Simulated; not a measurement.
Problem. Method: scalar-relativistic Kohn-Sham, LB94 model potential, spin-polarised, spherical densities, finite nucleus; open shells are filled with parallel spins first (spin-orbit coupling, left out, can overturn this in heavy ions); Fermi nuclear charge, rms radius of each element as measured or else 0.836 A^(1/3) + 0.57 fm; computed with a radial shooting solver on a logarithmic mesh with Libxc functionals. Response by self-consistent Sternheimer equations with the Hartree and adiabatic LDA kernel, the relativistic mass of each level held fixed and spin-orbit coupling left out. For heavy and open-shell atoms this level of theory can miss by tens of per cent. Estimate the static dipole polarisabilities of Rf ([Rn] 5f14 6d2 7s2) and Sg ([Rn] 5f14 6d4 7s2) and the C6 coefficients of the three pairs.

Solution. alpha = 70.01 and 50.82 bohr^3; C6 = 832.4 (Rf-Rf), 715.9 (Rf-Sg), 624.9 (Sg-Sg) hartree bohr^6.

Timing: two timed runs behind this took 2.3 s of wall time each, on one thread (processor not recorded).
